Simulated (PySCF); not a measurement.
**SMILES C1C(=C)C(=C)[C@@H]1C, C₇H₁₀**

Cartesian coordinates in Å; atom numbers follow the order of the lines, from 1:
```xyz
17

C    -1.991   -1.533    0.272
C    -0.882   -0.811    0.312
C     0.556   -1.124    0.648
C     0.899    0.365    0.397
C     1.885    0.637   -0.727
C    -0.560    0.592    0.054
C    -1.250    1.648   -0.346
H    -1.990   -2.583    0.511
H    -2.938   -1.099    0.001
H     0.719   -1.474    1.667
H     1.035   -1.815   -0.044
H     1.212    0.894    1.301
H     1.948    1.705   -0.925
H     2.876    0.275   -0.459
H     1.564    0.137   -1.639
H    -2.305    1.588   -0.554
H    -0.784    2.610   -0.478
```

Level of theory: GIAO B3LYP/pcSseg-1 magnetisability, rotational g tensor and spin-rotation constants, non-relativistic, gas phase in PySCF. Geometry: GFN2-xTB.

Question: Give the nuclear spin-rotation constants along the inertial axes (H = +C I·J) beside the isotropic shieldings.

Answer: Rotational constants 4.0191, 2.4643, 1.6772 GHz. A star marks the isotopologue with that one atom substituted, in its own axes.
```csv
atom,isotope,Caa (kHz),Cbb (kHz),Ccc (kHz),mean (kHz),σ (ppm)
H8,1H,-0.218,0.099,-0.197,-0.105,26.8
H9,1H,-0.184,0.090,-0.189,-0.094,26.2
H10,1H,-0.438,-0.115,-0.024,-0.192,29.0
H11,1H,-0.450,-0.113,-0.043,-0.202,29.7
H12,1H,-0.331,-0.275,0.043,-0.188,29.0
H13,1H,-0.249,-0.045,-0.192,-0.162,30.5
H14,1H,-0.244,-0.059,-0.190,-0.164,30.6
H15,1H,-0.380,-0.304,0.026,-0.220,30.9
H16,1H,0.128,-0.117,-0.180,-0.057,26.3
H17,1H,0.110,-0.112,-0.192,-0.065,26.8
C1,13C*,1.159,1.081,0.230,0.823,71.0
C2,13C*,1.512,1.291,0.297,1.033,26.7
C3,13C*,0.613,0.509,0.303,0.475,143.9
C4,13C*,0.815,0.399,0.296,0.503,143.7
C5,13C*,0.614,0.394,0.261,0.423,158.7
C6,13C*,2.087,0.994,0.325,1.135,18.4
C7,13C*,1.676,0.724,0.236,0.879,73.5
```
For the geometry as given, no vibrational averaging.

Question: How do the rotational constants and the g tensor change when H8, H9, H10, H11, H12, H13, H14, H15, H16, H17 are replaced by deuterium?

Answer: Constants 3.1871, 2.0058, 1.3764 GHz; g -0.0246, -0.0187, -0.0034, against -0.0310, -0.0229, -0.0042 before.

Run time: the PySCF run behind this (17 atoms in its input) took 38 s on one thread of Arm Neoverse N1, with a peak memory of 0.78 GiB. The host was shared with other jobs, which can slow a run.
